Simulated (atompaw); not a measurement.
## Building the PAW (atompaw) potential for rubidium (PBE, scalar-relativistic).

The input file (atompaw 4.2.0.5):

```
Rb 37
GGA-PBE scalarrelativistic loggrid 1500 logderivrange -4 5 226
5 5 4 0 0 0
5 0 0.5
5 1 0.5
4 2 0
0 0 0
c
c
c
v
v
c
c
v
v
c
v
3
3.00 2.20 2.85 1.85
n
n
y
0.35
n
y
0.3
n
modrrkj vanderbiltortho besselshape
4 -0.5 troulliermartins
1.60
2.25
2.55
3.00
3.00
3.00
3.00
PWSCFOUT
UPFDX 0.0125d0 UPFXMIN -7.d0 UPFZMESH 37.d0
END
```

Command:

```bash
atompaw < Rb.input > Rb.log
```

The program printed (summary file):

```
[... start of the log left out ...]
 PAW parameters:
       lmax =            3
         rc =    3.0189097798749014
        irc =         1115
   rc_shape =    2.2032412237417716
    rc_vloc =    2.8685903637278902
    rc_core =    1.8583210637245839
   Vloc: Norm-conserving Troullier-Martins with l= 4;e=  -5.0000E-01
   Projector type: modified RKKJ projectors + Vanderbilt ortho.
   Bessel compensation charge shape zeroed at   2.2032E+00

 Number of basis functions     7
 No.   n  nodes  l      Energy         Cp coeff         Occ
  1    4    3    0   -0.2398405E+01  0.5352325E+02  0.2000000E+01
  2    5    4    0   -0.1905619E+00  0.1828540E+03  0.5000000E+00
  3    4    2    1   -0.1226585E+01 -0.7607542E+02  0.6000000E+01
  4    5    3    1   -0.7888593E-01 -0.4554394E+04  0.5000000E+00
  5    4    1    2   -0.2364876E-01  0.4246095E+03  0.0000000E+00
  6  999    2    2    0.3500000E+00  0.4379468E+00  0.0000000E+00
  7  999    0    3    0.3000000E+00  0.7274866E+02  0.0000000E+00

 Eigenvalues of overlap operator (in the basis of projectors):
    1       -3.75703826E+02
    2       -2.39490883E-01
    3        1.43744100E+00
    4        2.58636941E+00
    5        1.42983125E+01
    6        3.80583085E+02
    7        7.02426249E+05

The overlap operator has at least one negative eigenvalue!
It might be not positive definite...
Program is stopping.
This probably means that your projectors are too similar
or that your PAW basis is incomplete.
Advice: try to change your input parameters (f.i. : reference energies).
```

The run stopped because the overlap operator built from these waves and projectors is not positive definite.

The run took about 6.9 s on one core of a shared server CPU.
